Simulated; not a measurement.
A set of 12 reactions (ligand exchange), with CCSD(T)/CBS values in kJ/mol:

| reaction | ΔE |
| --- | --- |
| `C[O][SnH2][F]` + H₂S → `[F][SnH2][SH]` + CH₃OH | -37.8 |
| `FC[SiH2]CS` + H₂Se → `SC[SiH2][SeH]` + `CF` | -80.6 |
| `C[N](C)[Hf]([F])([Cl])[N]=C=O` + H₂S → `C[N](C)[Hf]([F])([SH])[Cl]` + `N=C=O` | 42.7 |
| `CO[Si]1(F)CO1` + HCl → `F[Si]1(Cl)CO1` + CH₃OH | 14.8 |
| `F[C@H]1C[Si@H]1[SiH3]` + `OB(F)F` → `FB(F)O[SiH3]` + `FC1C[SiH2]1` | -73.4 |
| `N#C[SiH](F)Cl` + CH₃SH → `CS[SiH](F)Cl` + `C#N` | -38.2 |
| `F[Si]1(Br)BC1` + H–F → `F[Si]1(F)BC1` + HBr | -40.2 |
| `O[SiH2]N[SiH2][AlH2]` + HCl → `O[SiH2]N[SiH2]Cl` + `[AlH3]` | -116.6 |
| `O=C[NH][GeH3]` + `CBS` → `CB[S][GeH3]` + `NC=O` | -24.5 |
| `BBC=N` + `[OH][AlH2]` → `BB[O][AlH2]` + `C=N` | -120.5 |
| `O[SiH2][GeH2][OH]` + `N[SiH](O)O` → `[OH][GeH2][NH][SiH](O)O` + `O[SiH3]` | -38.5 |
| `[F][Zn][O][SiH3]` + NH₃ → `[NH2][Zn][O][SiH3]` + H–F | 48.1 |

Computed with an electronic-structure code on PBE0-D4/def2-TZVP structures; ΔE is electronic, products minus reactants. CCSD(T)/CBS adds triple-zeta CCSD(T) − MP2 to the extrapolated MP2 energy (def2 sets, frozen cores). This one scheme is used for every species. Functionals use def2-TZVPP. def2 core potentials past Kr. For Br, Ge, Hf, Se, Sn outer-core shells are correlated without core-valence functions, which leaves a few kJ/mol of doubt a bond. Scalar relativity is left out up to krypton. One conformer a species, not always the lowest.

(1) Give the mean, mean absolute and largest difference (level minus CCSD(T)/CBS, kJ/mol) for: PBE-D4, r2SCAN-D4, PBE0-D4, ωB97X-V, ωB97M-V, B2PLYP, PBE, r2SCAN, HF/def2-TZVPP, CCSD/def2-TZVPP, CCSD(T)/def2-TZVPP, MP2/def2-QZVPP, SCS-MP2/def2-QZVPP, HF/CBS(def2). (An estimate is asked.)

The largest T1 diagnostic in the set is 0.018, for `N=C=O` (customary mark 0.02).

CCSD(T)/CBS is a level of theory with its own doubt, and the functionals carry their triple-zeta basis error, so these figures describe this set and don't rank the functionals.

## Answers

(1) The calculation gave: 
```csv
level,mean,mean absolute,largest
PBE-D4,3.5,11.0,26.2
r2SCAN-D4,0.6,4.5,10.0
PBE0-D4,1.1,7.9,18.3
ωB97X-V,0.5,2.2,-8.0
ωB97M-V,-1.4,2.8,-7.7
B2PLYP,-0.3,3.4,-9.0
PBE,3.9,10.5,23.9
r2SCAN,0.6,4.6,9.9
HF/def2-TZVPP,-2.5,13.2,-30.1
CCSD/def2-TZVPP,0.6,4.3,-9.1
CCSD(T)/def2-TZVPP,0.6,3.5,-5.6
MP2/def2-QZVPP,-3.2,3.9,-11.0
SCS-MP2/def2-QZVPP,-2.1,4.7,-11.7
HF/CBS(def2),-2.2,14.4,-33.1
```

Wall-clock times of runs on species here (2 to 15 atoms): PBE-D4/def2-TZVPP single point (44 runs), 0.2 to 37 s each on 2 to 4 threads, plus one NVIDIA H100 GPU for 3 of the runs; B97M-V/def2-TZVPP single point (36 runs), 0.45 to 15 s each on 2 to 4 threads, plus one NVIDIA H100 GPU for 2 of the runs; MP2/def2-QZVPP single point (24 runs), 4.3 to 34 s each on 2 to 4 threads, plus one NVIDIA H100 GPU for 3 of the runs; PBE0-D4/def2-TZVP vibrational analysis (36 runs), 1.2 s to 4.1 min each on 2 to 4 threads, plus one NVIDIA H100 GPU for 2 of the runs. They ran on various AMD EPYC, Arm Neoverse and Intel Xeon processors (where recorded). Some hosts and some GPUs were shared, and the program was a development build.
